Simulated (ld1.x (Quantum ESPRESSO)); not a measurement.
**Logarithmic derivatives: Fe, TM semilocal**

iron, norm-conserving Troullier–Martins (semilocal form), made with ld1.x (Quantum ESPRESSO) 7.5 (LDA (PZ), non-relativistic). Core [Ne], reference 3s2 3p6 3d6 4s2 4p0. Waves: 3s (bound): rc 0.75 bohr; 3p (bound): rc 1.20 bohr; 3d (bound): rc 1.50 bohr. Local part: the d channel. Core correction: none.

Occupied shells without a wave of their own: 4s. They enter only through the test configuration that unscreens the potential.

The phase is arctan(r·u′/u) with u = r·R(r), unwrapped; energies in Ry, scanned from -9 to 5 Ry. A pole is an energy at which the radial function vanishes at the test radius. The pseudo phase is shifted by a multiple of π to meet the all-electron one at the reference energy, and phase errors are pseudo minus all-electron; the curves can meet again beyond the range given. Levels narrower than the energy grid can be missing from the lists of poles.

**Question.** For each channel, where are the poles, and over which energies does the pseudopotential scatter like the atom?

**Answer.**

```csv
channel,radius (bohr),reference energy (Ry),"poles, all-electron","poles, pseudo",unbroken range about the reference energy with phases within 0.05 rad,phase error 1 Ry above the reference energy (rad)
s,1.65,-6.72,-6.36,-6.36,below 1.7,-0.000
p,1.65,-4.37,-3.86,-3.86,below 2.4,-0.001
d,1.65,-0.59,0.33,0.38,below 2.2,+0.014
```

Phases in the s channel:

| E (Ry) | all-electron | pseudo |
| --- | --- | --- |
| -9.00 | 1.291 | 1.291 |
| -8.52 | 1.260 | 1.260 |
| -8.04 | 1.205 | 1.205 |
| -7.56 | 1.070 | 1.069 |
| -7.08 | 0.175 | 0.174 |
| -6.60 | -1.436 | -1.436 |
| -6.12 | -1.637 | -1.637 |
| -5.64 | -1.707 | -1.708 |
| -5.16 | -1.748 | -1.748 |
| -4.68 | -1.778 | -1.778 |
| -4.20 | -1.804 | -1.804 |
| -3.72 | -1.828 | -1.829 |
| -3.24 | -1.853 | -1.853 |
| -2.76 | -1.880 | -1.881 |
| -2.28 | -1.910 | -1.911 |
| -1.80 | -1.945 | -1.947 |
| -1.32 | -1.988 | -1.991 |
| -0.84 | -2.041 | -2.045 |
| -0.36 | -2.110 | -2.116 |
| 0.12 | -2.204 | -2.213 |
| 0.60 | -2.335 | -2.351 |
| 1.08 | -2.528 | -2.554 |
| 1.56 | -2.809 | -2.852 |
| 2.04 | -3.180 | -3.238 |
| 2.52 | -3.569 | -3.625 |
| 3.00 | -3.879 | -3.925 |
| 3.48 | -4.096 | -4.130 |
| 3.96 | -4.242 | -4.269 |
| 4.44 | -4.345 | -4.366 |
| 4.92 | -4.420 | -4.438 |

The run behind this took 0.97 s on one thread (processor not recorded).
